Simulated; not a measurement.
Species: the xenon ion Xe+. Configuration: [Kr] 4d10 5s2 5p5. All-electron calculation, Dirac Kohn-Sham, RPBE, spin-unpolarised, spherical densities, point nucleus; open shells fill j = l - 1/2 first. Program: a radial shooting solver on a logarithmic mesh with Libxc functionals.

Unscreened Slater integrals over Kohn-Sham orbitals (cm^-1). Large and small components are both included. Empty in this configuration: 6s1/2.

| integral | value |
|---|---|
| F0(5p3/2,5p3/2) | 89137 |
| F2(5p3/2,5p3/2) | 47847 |
| F0(5p3/2,5p1/2) | 91010 |
| G2(5p3/2,5p1/2) | 48632 |
| F0(5p3/2,5s1/2) | 97027 |
| G1(5p3/2,5s1/2) | 63288 |
| F0(5p3/2,4d5/2) | 112280 |
| F2(5p3/2,4d5/2) | 30111 |
| G1(5p3/2,4d5/2) | 8876.5 |
| G3(5p3/2,4d5/2) | 8345.9 |
| F0(5p3/2,6s1/2) | 49538 |
| G1(5p3/2,6s1/2) | 4640.5 |
| F0(5p1/2,5p1/2) | 93041 |
| F0(5p1/2,5s1/2) | 99604 |
| G1(5p1/2,5s1/2) | 67082 |
| F0(5p1/2,4d5/2) | 116660 |
| G3(5p1/2,4d5/2) | 9530.0 |
| F0(5p1/2,6s1/2) | 49795 |
| G1(5p1/2,6s1/2) | 4068.8 |
| F0(5s1/2,5s1/2) | 108100 |
| F0(5s1/2,4d5/2) | 132460 |
| G2(5s1/2,4d5/2) | 15716 |
| F0(5s1/2,6s1/2) | 50610 |
| G0(5s1/2,6s1/2) | 2278.2 |
| F0(4d5/2,4d5/2) | 224940 |
| F2(4d5/2,4d5/2) | 114090 |
| F4(4d5/2,4d5/2) | 75861 |
| F0(4d5/2,6s1/2) | 53177 |
| G2(4d5/2,6s1/2) | 1513.2 |
| F0(6s1/2,6s1/2) | 40351 |

Time and hardware: the run behind this needed 0.15 s of wall time on one thread (processor not recorded).
